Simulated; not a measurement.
The same path of C₂H₅NSi (9 atoms, charge 0, multiplicity 1) was run twice with different band settings. Lost on the way: C3–H9. Made: N4–H9.

Theory: UKS B3LYP-D4/def2-mTZVP.

Relaxed end points:

```xyz
9
Properties=species:S:1:pos:R:3
Si -0.508 1.174 0.182
C 0.218 -0.387 -0.568
C 0.739 -1.501 0.213
N -0.415 -1.785 -0.156
H -1.765 1.557 -0.507
H -0.783 0.937 1.620
H 0.457 2.295 0.045
H 0.513 -0.345 -1.616
H 1.544 -1.945 0.786
```

```xyz
9
Properties=species:S:1:pos:R:3
Si -0.501 1.153 0.187
C 0.458 -0.307 -0.492
C 1.478 -1.133 0.447
N 0.353 -1.621 0.099
H -1.909 1.158 -0.294
H -0.513 1.078 1.668
H 0.144 2.412 -0.260
H 0.729 -0.301 -1.546
H -0.238 -2.441 0.192
```

Common settings: movable images 5; climbing image yes; spring 5.0 eV/Å²; optimiser quadratic models (default); force threshold 0.05 eV/Å; iteration limit 60; end points relaxed.

| run | start path |
| --- | --- |
| 1 | through a guess of the saddle point |
| 2 | straight line |

**Question.** What does each run give, and how far can it be trusted?

**Answer.** Run 1: converged after 12 iterations, highest image 2.895 eV above the first end. Neighbouring images differ by up to 1.7 eV, so the band resolves the path poorly. A vibrational analysis at the climbing image gives one clearly imaginary mode, 1477i cm⁻¹: a first-order saddle point.
Run 2: converged after 11 iterations, highest image 2.895 eV above the first end. Neighbouring images differ by up to 1.6 eV, so the band resolves the path poorly. Another band between the same ends (5 images) ends at a top of the same energy, where a vibrational analysis finds 1 clearly imaginary mode.
The orbitals stay closed-shell, which can raise the energy where a bond breaks towards radicals; this wasn't checked here.

Wall time of the runs: B3LYP-D4/def2-mTZVP relaxation (2 runs, 9 atoms), 42 to 45 s each; B3LYP-D4/def2-mTZVP vibrational analysis, 1.7 min; B3LYP-D4/def2-mTZVP path search (2 runs, 9 atoms), 3.2 to 3.4 min each. They ran on 2 threads of Arm Neoverse V1. Launch command: `dft run input.yaml --threads 2 --pin off --max-ram 3072MiB --backend cpu --events-out ev --progress --plain --runs-dir out`. This isn't a like-for-like benchmark. The hosts were shared, and the program was a development build.
